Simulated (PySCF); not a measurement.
PySCF input for AlH2F, SMILES [F][AlH2], HF/def2-TZVPD. Coordinates come from a TPSSh-D3(BJ)/def2-TZVP optimisation.

```python
import numpy as np
from pyscf import gto, scf, dft, lo
from pyscf.data import radii
from pyscf.prop.polarizability import rks as pol

mol = gto.M(
    atom='''
    Al    0.00000000    0.00000000    0.56165844
    H     0.00000000    1.40111412    1.27730426
    H     0.00000000   -1.40111413    1.27730426
    F     0.00000000   -0.00000000   -1.09512981
    ''',
    basis='def2-TZVPD',
    charge=0,
    spin=0,
    symmetry=True,
    max_memory=1600,
    verbose=4,
)
mf = scf.RHF(mol).density_fit(auxbasis='def2-universal-jkfit')
mf.conv_tol = 1e-10
mf.max_cycle = 100
mf.kernel()
mf.analyze()

# [left out here: the lines that compute and print the populations, bond orders and multipoles]
```

Log of the run:

```
PySCF version 2.14.0

[INPUT] verbose = 4
[INPUT] num. atoms = 4
[INPUT] num. electrons = 24
[INPUT] charge = 0
[INPUT] spin (= nelec alpha-beta = 2S) = 0
[INPUT] symmetry True subgroup None
[INPUT] Mole.unit = angstrom
[INPUT] Symbol           X                Y                Z      unit          X                Y                Z       unit  Magmom
[INPUT]  1 Al     0.000000000000   0.000000000000   0.561658440000 AA    0.000000000000   0.000000000000   1.061380627150 Bohr   0.0
[INPUT]  2 H      0.000000000000   1.401114120000   1.277304260000 AA    0.000000000000   2.647721956061   2.413755229140 Bohr   0.0
[INPUT]  3 H      0.000000000000  -1.401114130000   1.277304260000 AA    0.000000000000  -2.647721974958   2.413755229140 Bohr   0.0
[INPUT]  4 F      0.000000000000   0.000000000000  -1.095129810000 AA    0.000000000000   0.000000000000  -2.069495411747 Bohr   0.0

nuclear repulsion = 49.7607112011031
point group symmetry = C2v
symmetry origin: [ 0.00000000e+00 -7.87385897e-10 -3.93692945e-09]
symmetry axis x: [1. 0. 0.]
symmetry axis y: [0.00000000e+00 1.00000000e+00 8.97516751e-10]
symmetry axis z: [ 0.00000000e+00 -8.97516751e-10  1.00000000e+00]
num. orbitals of irrep A1 = 44
num. orbitals of irrep A2 = 10
num. orbitals of irrep B1 = 21
num. orbitals of irrep B2 = 26
number of shells = 39
number of NR pGTOs = 146
number of NR cGTOs = 101
basis = def2-TZVPD
ecp = {}


******** <class 'pyscf.df.df_jk.DFSymAdaptedRHF'> ********
method = DFSymAdaptedRHF
initial guess = minao
damping factor = 0
level_shift factor = 0
DIIS = <class 'pyscf.scf.diis.CDIIS'>
diis_start_cycle = 1
diis_space = 8
diis_damp = 0
SCF conv_tol = 1e-10
SCF conv_tol_grad = None
SCF max_cycles = 100
direct_scf = False
Freeze 0 electrons in irreps []
    24 free electrons in irreps A1 A2 B1 B2
Set gradient conv threshold to 1e-05
Initial guess from minao.
******** <class 'pyscf.df.df.DF'> ********
auxbasis = def2-universal-jkfit
init E= -342.258849336795
HOMO (B2) = -0.334789558117548  LUMO (B1) = 0.0100194532764153  gap/eV = 9.38273
cycle= 1 E= -342.577246444689  delta_E= -0.318  |g|= 0.526  |ddm|= 1.38
HOMO (B2) = -0.4505029985293  LUMO (B1) = 0.028792811619013  gap/eV = 13.04230
cycle= 2 E= -342.617249357494  delta_E= -0.04  |g|= 0.376  |ddm|= 0.424
HOMO (B2) = -0.449736332838468  LUMO (B1) = 0.0363314040228246  gap/eV = 13.22658
cycle= 3 E= -342.636323257508  delta_E= -0.0191  |g|= 0.0293  |ddm|= 0.17
HOMO (B2) = -0.443679511639301  LUMO (B1) = 0.0422683864933777  gap/eV = 13.22332
cycle= 4 E= -342.636839462162  delta_E= -0.000516  |g|= 0.00601  |ddm|= 0.0732
HOMO (B2) = -0.44431258701224  LUMO (B1) = 0.0419143093932384  gap/eV = 13.23091
cycle= 5 E= -342.636854395932  delta_E= -1.49e-05  |g|= 0.00128  |ddm|= 0.012
HOMO (B2) = -0.444465986160919  LUMO (B1) = 0.0418300888215839  gap/eV = 13.23279
cycle= 6 E= -342.636854983763  delta_E= -5.88e-07  |g|= 0.000236  |ddm|= 0.00199
HOMO (B2) = -0.444479623867007  LUMO (B1) = 0.0418253214984592  gap/eV = 13.23303
cycle= 7 E= -342.636855015382  delta_E= -3.16e-08  |g|= 6.87e-05  |ddm|= 0.00029
HOMO (B2) = -0.444478811803103  LUMO (B1) = 0.0418272177660839  gap/eV = 13.23306
cycle= 8 E= -342.63685501814  delta_E= -2.76e-09  |g|= 1.54e-05  |ddm|= 0.000103
HOMO (B2) = -0.444478088220963  LUMO (B1) = 0.0418280023611111  gap/eV = 13.23306
cycle= 9 E= -342.636855018287  delta_E= -1.47e-10  |g|= 2.48e-06  |ddm|= 2.19e-05
HOMO (B2) = -0.444478144552493  LUMO (B1) = 0.0418279989289925  gap/eV = 13.23306
cycle= 10 E= -342.636855018291  delta_E= -3.64e-12  |g|= 4.37e-07  |ddm|= 4.17e-06
HOMO (B2) = -0.44447814048368  LUMO (B1) = 0.0418280164312161  gap/eV = 13.23306
Extra cycle  E= -342.636855018293  delta_E= -1.65e-12  |g|= 1.74e-07  |ddm|= 5.89e-07
converged SCF energy = -342.636855018293
**** SCF Summaries ****
Total Energy =                        -342.636855018292579
Nuclear Repulsion Energy =              49.760711201103057
One-electron Energy =                 -577.265052972135663
Two-electron Energy =                  184.867486752740035
Two-electron Coulomb Energy =          213.900124456061860
DFT Exchange-Correlation Energy =      -29.032637703321825
HOMO-LUMO gap [eV] =                    13.233064559713929
Wave-function symmetry = A1
occupancy for each irrep:     A1   A2   B1   B2
                               7    0    2    3
**** MO energy ****
MO #1 (A1 #1), energy= -58.4956531635591 occ= 2
MO #2 (A1 #2), energy= -26.251364972821 occ= 2
MO #3 (A1 #3), energy= -4.91017047935216 occ= 2
MO #4 (B1 #1), energy= -3.2262837803582 occ= 2
MO #5 (A1 #4), energy= -3.22429351244871 occ= 2
MO #6 (B2 #1), energy= -3.22303092670896 occ= 2
MO #7 (A1 #5), energy= -1.53584427505861 occ= 2
MO #8 (A1 #6), energy= -0.678911832046467 occ= 2
MO #9 (B2 #2), energy= -0.624614149787778 occ= 2
MO #10 (B1 #2), energy= -0.619684619075315 occ= 2
MO #11 (A1 #7), energy= -0.53070999765216 occ= 2
MO #12 (B2 #3), energy= -0.44447814048368 occ= 2
MO #13 (B1 #3), energy= 0.0418280164312161 occ= 0
MO #14 (A1 #8), energy= 0.0495273942570422 occ= 0
MO #15 (A1 #9), energy= 0.0800244104836033 occ= 0
MO #16 (A1 #10), energy= 0.0988726591753323 occ= 0
MO #17 (A2 #1), energy= 0.114439922428358 occ= 0
MO #18 (B2 #4), energy= 0.120540167768702 occ= 0
MO #19 (B1 #4), energy= 0.125581285296846 occ= 0
MO #20 (A1 #11), energy= 0.127276925462152 occ= 0
MO #21 (B2 #5), energy= 0.142669984545375 occ= 0
MO #22 (A1 #12), energy= 0.197010934852599 occ= 0
MO #23 (A1 #13), energy= 0.210183039660327 occ= 0
MO #24 (B1 #5), energy= 0.219322353675492 occ= 0
MO #25 (A1 #14), energy= 0.233106308793628 occ= 0
MO #26 (B2 #6), energy= 0.245826862823046 occ= 0
MO #27 (B2 #7), energy= 0.294586012476566 occ= 0
MO #28 (A2 #2), energy= 0.295006441279206 occ= 0
MO #29 (B1 #6), energy= 0.298186579408272 occ= 0
MO #30 (A1 #15), energy= 0.315640275524612 occ= 0
MO #31 (B2 #8), energy= 0.342852317033699 occ= 0
MO #32 (A1 #16), energy= 0.371307510830831 occ= 0
MO #33 (B1 #7), energy= 0.381630183615806 occ= 0
MO #34 (B1 #8), energy= 0.399134175485603 occ= 0
MO #35 (A2 #3), energy= 0.402637337889092 occ= 0
MO #36 (A1 #17), energy= 0.411093165181486 occ= 0
MO #37 (B2 #9), energy= 0.475326053121538 occ= 0
MO #38 (A1 #18), energy= 0.496032483588642 occ= 0
MO #39 (A1 #19), energy= 0.563320552073954 occ= 0
MO #40 (B2 #10), energy= 0.591622753066595 occ= 0
MO #41 (A1 #20), energy= 0.647931048615955 occ= 0
MO #42 (A1 #21), energy= 0.669551865006224 occ= 0
MO #43 (B2 #11), energy= 0.710517710427386 occ= 0
MO #44 (A2 #4), energy= 0.720663867212872 occ= 0
MO #45 (B1 #9), energy= 0.758077280938467 occ= 0
MO #46 (A1 #22), energy= 0.773436074350869 occ= 0
MO #47 (B2 #12), energy= 0.824088706739355 occ= 0
MO #48 (A1 #23), energy= 0.832763030631597 occ= 0
MO #49 (B1 #10), energy= 0.954100393191537 occ= 0
MO #50 (A1 #24), energy= 0.968489171859098 occ= 0
MO #51 (A2 #5), energy= 0.988903709803873 occ= 0
MO #52 (B1 #11), energy= 0.997209862710749 occ= 0
MO #53 (A1 #25), energy= 1.02185620997676 occ= 0
MO #54 (B2 #13), energy= 1.02568276833146 occ= 0
MO #55 (B1 #12), energy= 1.04197832442532 occ= 0
MO #56 (B2 #14), energy= 1.05246961412173 occ= 0
MO #57 (A2 #6), energy= 1.06017387899224 occ= 0
MO #58 (B2 #15), energy= 1.12174947032177 occ= 0
MO #59 (A1 #26), energy= 1.27355189033065 occ= 0
MO #60 (B1 #13), energy= 1.29026113561519 occ= 0
MO #61 (A1 #27), energy= 1.29340746529269 occ= 0
MO #62 (B2 #16), energy= 1.3943855204917 occ= 0
MO #63 (A1 #28), energy= 1.40099511242905 occ= 0
MO #64 (A1 #29), energy= 1.6480057503862 occ= 0
MO #65 (A1 #30), energy= 2.05345585781832 occ= 0
MO #66 (B1 #14), energy= 2.0723457298765 occ= 0
MO #67 (A2 #7), energy= 2.09913466689125 occ= 0
MO #68 (B1 #15), energy= 2.27945538555069 occ= 0
MO #69 (B2 #17), energy= 2.35816250266614 occ= 0
MO #70 (A1 #31), energy= 2.40246845663312 occ= 0
MO #71 (B2 #18), energy= 2.41306840301099 occ= 0
MO #72 (A1 #32), energy= 2.5644956154486 occ= 0
MO #73 (B2 #19), energy= 2.59471532001362 occ= 0
MO #74 (A2 #8), energy= 2.59778667487339 occ= 0
MO #75 (A1 #33), energy= 2.67879766631672 occ= 0
MO #76 (B1 #16), energy= 2.70168694329239 occ= 0
MO #77 (B2 #20), energy= 2.8688193403733 occ= 0
MO #78 (A1 #34), energy= 3.06947404972726 occ= 0
MO #79 (A1 #35), energy= 3.17506794486388 occ= 0
MO #80 (B2 #21), energy= 3.21659057097252 occ= 0
MO #81 (B1 #17), energy= 3.85928757531912 occ= 0
MO #82 (B2 #22), energy= 3.97863285623564 occ= 0
MO #83 (A1 #36), energy= 4.28911137627681 occ= 0
MO #84 (A1 #37), energy= 4.67188378290254 occ= 0
MO #85 (B1 #18), energy= 7.43070176360311 occ= 0
MO #86 (B2 #23), energy= 7.4322547963907 occ= 0
MO #87 (A2 #9), energy= 7.43807221290991 occ= 0
MO #88 (A1 #38), energy= 7.44449622481901 occ= 0
MO #89 (B1 #19), energy= 7.48403505550429 occ= 0
MO #90 (A1 #39), energy= 7.49022322070115 occ= 0
MO #91 (B2 #24), energy= 7.49651394962342 occ= 0
MO #92 (A1 #40), energy= 8.24751710362715 occ= 0
MO #93 (A2 #10), energy= 9.11160516127327 occ= 0
MO #94 (A1 #41), energy= 9.12133835586841 occ= 0
MO #95 (B1 #20), energy= 9.17766327838699 occ= 0
MO #96 (B2 #25), energy= 9.21758166606003 occ= 0
MO #97 (A1 #42), energy= 9.40032388196589 occ= 0
MO #98 (B1 #21), energy= 9.92269766624593 occ= 0
MO #99 (B2 #26), energy= 10.1313804868152 occ= 0
MO #100 (A1 #43), energy= 10.3753429700141 occ= 0
MO #101 (A1 #44), energy= 58.9740143483987 occ= 0
 ** Mulliken pop on meta-lowdin orthogonal AOs  **
 ** Mulliken pop  **
pop of  0 Al 1s           1.99998
pop of  0 Al 2s           1.99947
pop of  0 Al 3s           0.82131
pop of  0 Al 4s           0.00504
pop of  0 Al 5s           0.00010
pop of  0 Al 6s           0.00008
pop of  0 Al 2px          1.99998
pop of  0 Al 2py          1.99999
pop of  0 Al 2pz          1.99999
pop of  0 Al 3px          0.06026
pop of  0 Al 3py          0.73279
pop of  0 Al 3pz          0.32553
pop of  0 Al 4px          0.00115
pop of  0 Al 4py          0.01036
pop of  0 Al 4pz          0.00825
pop of  0 Al 5px          0.00027
pop of  0 Al 5py          0.00151
pop of  0 Al 5pz          0.00049
pop of  0 Al 6px          0.00000
pop of  0 Al 6py          0.00017
pop of  0 Al 6pz          0.00068
pop of  0 Al 3dxy         0.00000
pop of  0 Al 3dyz         0.01394
pop of  0 Al 3dz^2        0.00483
pop of  0 Al 3dxz         0.00549
pop of  0 Al 3dx2-y2      0.00406
pop of  0 Al 4dxy         0.00000
pop of  0 Al 4dyz         0.00070
pop of  0 Al 4dz^2        0.00103
pop of  0 Al 4dxz         0.00020
pop of  0 Al 4dx2-y2      0.00034
pop of  0 Al 5dxy         0.00000
pop of  0 Al 5dyz         0.00206
pop of  0 Al 5dz^2        0.00118
pop of  0 Al 5dxz         0.00075
pop of  0 Al 5dx2-y2      0.00082
pop of  0 Al 4f-3         0.00024
pop of  0 Al 4f-2         0.00000
pop of  0 Al 4f-1         0.00107
pop of  0 Al 4f+0         0.00044
pop of  0 Al 4f+1         0.00106
pop of  0 Al 4f+2         0.00012
pop of  0 Al 4f+3         0.00000
pop of  1 H 1s            1.17883
pop of  1 H 2s            0.00090
pop of  1 H 3s            0.00171
pop of  1 H 2px           0.00010
pop of  1 H 2py           0.00364
pop of  1 H 2pz           0.00122
pop of  1 H 3px           0.00013
pop of  1 H 3py           0.00056
pop of  1 H 3pz           0.00099
pop of  2 H 1s            1.17883
pop of  2 H 2s            0.00090
pop of  2 H 3s            0.00171
pop of  2 H 2px           0.00010
pop of  2 H 2py           0.00364
pop of  2 H 2pz           0.00122
pop of  2 H 3px           0.00013
pop of  2 H 3py           0.00056
pop of  2 H 3pz           0.00099
pop of  3 F 1s            1.99999
pop of  3 F 2s            1.83818
pop of  3 F 3s            0.00079
pop of  3 F 4s            0.00069
pop of  3 F 5s            0.00071
pop of  3 F 6s            0.00042
pop of  3 F 2px           1.92324
pop of  3 F 2py           1.94688
pop of  3 F 2pz           1.87900
pop of  3 F 3px           0.00158
pop of  3 F 3py           0.00589
pop of  3 F 3pz           0.00107
pop of  3 F 4px           0.00194
pop of  3 F 4py           0.00232
pop of  3 F 4pz           0.00274
pop of  3 F 5px           0.00080
pop of  3 F 5py           0.00065
pop of  3 F 5pz           0.00018
pop of  3 F 3dxy          0.00000
pop of  3 F 3dyz          0.00170
pop of  3 F 3dz^2         0.00423
pop of  3 F 3dxz          0.00203
pop of  3 F 3dx2-y2       0.00001
pop of  3 F 4dxy          0.00000
pop of  3 F 4dyz          0.00051
pop of  3 F 4dz^2         0.00126
pop of  3 F 4dxz          0.00068
pop of  3 F 4dx2-y2       0.00004
pop of  3 F 5dxy          0.00000
pop of  3 F 5dyz          0.00002
pop of  3 F 5dz^2         0.00022
pop of  3 F 5dxz          0.00009
pop of  3 F 5dx2-y2       0.00009
pop of  3 F 4f-3          0.00000
pop of  3 F 4f-2          0.00000
pop of  3 F 4f-1          0.00003
pop of  3 F 4f+0          0.00009
pop of  3 F 4f+1          0.00003
pop of  3 F 4f+2          0.00000
pop of  3 F 4f+3          0.00000
 [note: PySCF takes these on meta-Lowdin orbitals]
 ** Mulliken atomic charges  **
charge of    0Al =      0.99428
charge of    1H =     -0.18808
charge of    2H =     -0.18808
charge of    3F =     -0.61812
Dipole moment(X, Y, Z, Debye):  0.00000, -0.00000,  1.54726
Mulliken charges [ 0.7541 -0.1622 -0.1622 -0.4296] spin [0. 0. 0. 0.]
lowdin charges [ 0.6213 -0.1374 -0.1374 -0.3465] spin [0. 0. 0. 0.]
meta_lowdin charges [ 0.9943 -0.1881 -0.1881 -0.6181] spin [0. 0. 0. 0.]
IAO charges [ 1.1653 -0.2625 -0.2625 -0.6403] spin [0. 0. 0. 0.]
bond order Al1-H2: Mayer 0.959, Wiberg (Lowdin) 0.909
bond order Al1-H3: Mayer 0.959, Wiberg (Lowdin) 0.909
bond order H2-H3: Mayer 0.008, Wiberg (Lowdin) 0.109
bond order Al1-F4: Mayer 0.917, Wiberg (Lowdin) 1.752
bond order H2-F4: Mayer -0.002, Wiberg (Lowdin) 0.146
bond order H3-F4: Mayer -0.002, Wiberg (Lowdin) 0.146
dipole / D [ 0.     -0.      1.5473] traceless quadrupole (Buckingham) / D A [[ 7.2599  0.      0.    ]
 [ 0.     -2.9585 -0.    ]
 [ 0.     -0.     -4.3014]]
ESP charges [ 1.1407 -0.3247 -0.3247 -0.4913]
Isotropic polarizability 25.2245519034
Polarizability anisotropy 4.22379032179
```

The run converged.
